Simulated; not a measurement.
Db XII, configuration [Rn] 5f8 (the NIST ground configuration).

All-electron calculation, scalar-relativistic Kohn-Sham, exchange-only LDA, spin-polarised, spherical densities, finite nucleus; open shells are filled with parallel spins first (spin-orbit coupling, left out, can overturn this in heavy ions); Fermi nuclear charge, rms radius 5.96 fm (estimated from 0.836 A^(1/3) + 0.57 fm). Program: a radial shooting solver on a logarithmic mesh with Libxc functionals.

Energy parts (hartree):
part                    energy
total              -39382.9023
kinetic             49570.9215
electron-nucleus  -102001.4399
Hartree             13613.1547
exchange             -565.5386

Orbitals (lengths in bohr, moments of r in powers of bohr; r(max) is where P^2 peaks):
| orbital | occ. | eigenvalue (hartree) | <r^2> | <r> | r(max) |
|---|---|---|---|---|---|
| 1s down | 1 | -5942.942 | 0.0001758 | 0.01106 | 0.006220 |
| 1s up | 1 | -5942.941 | 0.0001758 | 0.01106 | 0.006220 |
| 2s up | 1 | -1179.031 | 0.002578 | 0.04638 | 0.03883 |
| 2s down | 1 | -1179.028 | 0.002578 | 0.04638 | 0.03883 |
| 2p up | 3 | -926.2217 | 0.002516 | 0.04522 | 0.03477 |
| 2p down | 3 | -926.2179 | 0.002516 | 0.04522 | 0.03477 |
| 3s up | 1 | -315.5969 | 0.01662 | 0.1203 | 0.1112 |
| 3s down | 1 | -315.5441 | 0.01662 | 0.1203 | 0.1112 |
| 3p up | 3 | -247.4069 | 0.01902 | 0.1279 | 0.1176 |
| 3p down | 3 | -247.3505 | 0.01902 | 0.1279 | 0.1176 |
| 3d up | 5 | -200.0289 | 0.01607 | 0.1173 | 0.09690 |
| 3d down | 5 | -199.9821 | 0.01607 | 0.1173 | 0.09689 |
| 4s up | 1 | -92.01110 | 0.07472 | 0.2573 | 0.2463 |
| 4s down | 1 | -91.97206 | 0.07472 | 0.2573 | 0.2464 |
| 4p up | 3 | -69.85229 | 0.09129 | 0.2836 | 0.2703 |
| 4p down | 3 | -69.81549 | 0.09125 | 0.2835 | 0.2704 |
| 4d up | 5 | -51.80804 | 0.09839 | 0.2927 | 0.2727 |
| 4d down | 5 | -51.76702 | 0.09830 | 0.2926 | 0.2728 |
| 4f up | 7 | -34.17806 | 0.09080 | 0.2802 | 0.2311 |
| 4f down | 7 | -34.12215 | 0.09069 | 0.2801 | 0.2312 |
| 5s up | 1 | -27.76129 | 0.2941 | 0.5131 | 0.4953 |
| 5s down | 1 | -27.60260 | 0.2931 | 0.5121 | 0.4946 |
| 5p up | 3 | -20.44678 | 0.3817 | 0.5836 | 0.5584 |
| 5p down | 3 | -20.25753 | 0.3807 | 0.5826 | 0.5575 |
| 5d up | 5 | -13.98232 | 0.4895 | 0.6581 | 0.6155 |
| 5d down | 5 | -13.78003 | 0.4893 | 0.6578 | 0.6143 |
| 6s up | 1 | -9.63175 | 1.153 | 1.020 | 0.9772 |
| 6s down | 1 | -9.48377 | 1.168 | 1.026 | 0.9805 |
| 5f up | 7 | -7.88657 | 0.7127 | 0.7870 | 0.6925 |
| 5f down | 1 | -7.69090 | 0.7218 | 0.7912 | 0.6919 |
| 6p up | 3 | -7.43081 | 1.583 | 1.195 | 1.140 |
| 6p down | 3 | -7.32499 | 1.610 | 1.205 | 1.147 |

The highest occupied level is 6p down at -199.32 eV. The spin density at the nucleus is -50.8 e/bohr^3 (1s 0.0, 2s -14.7, 3s -60.5, 4s 39.5, 5s -177.0, 6s 161.9). Summed over all electrons, <r^2> = 28.66 bohr^2, which gives a Langevin (diamagnetic) susceptibility term of -22.7 x 10^-6 cm^3/mol. For comparison, the ionisation energy in NIST's Atomic Spectra Database is 221 eV (theoretical). In exact Kohn-Sham theory the highest level is minus the ionisation energy, but local and semilocal functionals leave it too shallow, through self-interaction and a potential that decays too fast; potentials with the right tail come closer. The density falls to 0.001 e/bohr^3 at r = 2.47 bohr. Spin moment in Bohr magnetons: 6. The electron density at the nucleus is 2.127e+07 e/bohr^3 (large components only).

Timing: the calculation behind this took 0.32 s (wall time) on one thread (processor not recorded).
